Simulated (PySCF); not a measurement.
What the low excited states add to the polarisability

Compound: C3H10N2Si2.
Cartesian coordinates in Å at the PBE0-D3(BJ)/def2-SVP level; atoms count from 1:
```xyz
17
C3H10N2Si2 angstrom
C     -1.660    0.804    0.295
C     -0.558    0.054    0.147
C     -0.587   -1.445    0.094
Si     1.101    0.904   -0.006
N      2.095    0.365   -1.343
Si     3.351   -0.264   -0.308
N      2.364    0.270    1.027
H     -2.661    0.362    0.387
H     -1.608    1.898    0.332
H     -1.610   -1.847    0.168
H      0.018   -1.873    0.909
H     -0.134   -1.808   -0.843
H      0.851    2.378    0.081
H      1.992    0.435   -2.344
H      4.693    0.389   -0.438
H      3.583   -1.743   -0.390
H      2.460    0.205    2.029
```

Method used: TDDFT CAM-B3LYP/def2-SVPD, vertical, gas phase, core orbitals frozen in the response in PySCF.

Excitation energies and transition dipoles (atomic units, axes of the coordinates) of those of the lowest 10 singlets that add 0.02 au or more to the mean polarisability:

```tsv
state	ΔE (hartree)	μx	μy	μz
S2	0.2144	-0.413	-0.282	0.028
S4	0.2485	-1.371	0.466	0.169
S5	0.2525	0.004	0.000	-0.092
S6	0.2557	0.073	-0.071	-0.001
S7	0.2625	0.109	-0.259	-0.016
S8	0.2708	-0.023	0.005	-0.318
S10	0.2803	-0.030	-0.054	0.099
```

Problem. What does each state add to αxx, αyy and αzz, and how do the sums compare with the full static tensor?

Solution. Each state adds 2 μα² / ΔE.

```tsv
state	αxx (au)	αyy (au)	αzz (au)
S2	1.59	0.74	0.01
S4	15.13	1.75	0.23
S5	0.00	0.00	0.07
S6	0.04	0.04	0.00
S7	0.09	0.51	0.00
S8	0.00	0.00	0.74
S10	0.01	0.02	0.07
all 10 states	16.9	3.1	1.1
full response	121.7	96.6	79.5
share (%)	14	3	1
```

The rest comes from the higher roots of the same response equations.

Problem. Give the full tensor and its principal values.

Solution. In au, rows and columns x, y, z:
```
x   121.7  -8.7  -5.1
y    -8.7  96.6   1.6
z    -5.1   1.6  79.5
```
Principal values 78.8, 93.9 and 125.1 au; mean 99.3 au (14.71 Å³).

Problem. By how much does the contribution of these states grow at 589.3 nm?

Solution. With ω = 0.0773 hartree each state's term in the mean polarisability goes from f / ΔE² to f / (ΔE² − ω²), f = (2/3) ΔE |μ|²; the sum over all 10 states goes from 7.02 to 7.80 au, a rise of 0.78 au.

One conformer stands for the species.

The TDDFT CAM-B3LYP/def2-SVPD run behind this (17 atoms in its input) needed 5.1 min of wall time on one thread of Arm Neoverse V1, with a peak memory of 1.3 GiB. The host was shared with other jobs, which can slow a run.
